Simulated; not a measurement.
Reaction (substitution at a C–Ga bond): `C[O][Ga]([OH])[CH2][SiH3]` + `[OH][SnH3]` → `[SiH3]C[O][SnH3]` + `C[O][GaH][OH]`

Computed with an electronic-structure code on PBE0-D4/def2-TZVP structures; ΔE is electronic, products minus reactants. CCSD(T)/CBS adds triple-zeta CCSD(T) − MP2 to the extrapolated MP2 energy (def2 sets, frozen cores). DFT in def2-TZVPP. B3LYP here is the variant with VWN-RPA as its local correlation; programs differ in this. def2 core potentials past Kr. For Ga, Sn outer-core shells are correlated without core-valence functions, which leaves a few kJ/mol of doubt a bond. Scalar relativity is left out up to krypton. One conformer a species, not always the lowest.

Is it downhill or uphill in electronic energy at CCSD(T)/CBS, and by how much? (Best estimate.)

The program gave: Uphill: ΔE = +120.0 kJ/mol.

What do these levels give: PBE-D4, PBE0-D4, B3LYP-D4, PBE, r2SCAN, B3LYP, HF/def2-TZVPP, CCSD/def2-TZVPP, MP2/def2-QZVPP, SCS-MP2/def2-QZVPP, MP2/CBS(def2), CCSD/CBS(def2)? (Best estimate.)

The calculation gave: PBE-D4 108.4, PBE0-D4 113.3, B3LYP-D4 105.7, PBE 107.4, r2SCAN 111.8, B3LYP 104.3, HF/def2-TZVPP 103.1, CCSD/def2-TZVPP 115.3, MP2/def2-QZVPP 126.3, SCS-MP2/def2-QZVPP 118.2, MP2/CBS(def2) 128.4, CCSD/CBS(def2) 119.3 kJ/mol.

Largest T1 diagnostic among the species: 0.015.

In def2-TZVPP, CCSD(T) changes the Hartree–Fock value by +12.9 kJ/mol (the triples alone add +0.7 kJ/mol) and MP2 changes it by +21.4 kJ/mol. From PBE to PBE0 (25 % exact exchange), in def2-TZVPP and without D4, ΔE moves by +4.9 kJ/mol.

Wall times of runs on species here (6 to 15 atoms): PBE-D4/def2-TZVPP single point (4 runs), 0.8 to 3.4 s each on 2 to 4 threads, plus one NVIDIA H100 GPU for one of the runs; PBE0-D4/def2-TZVP vibrational analysis (3 runs), 21 s to 2.4 min each on 2 to 4 threads, plus one NVIDIA H100 GPU for 2 of the runs. They ran on AMD EPYC 7R13 or Arm Neoverse V1. The hosts and some GPUs were shared with other jobs. The program was a development build.
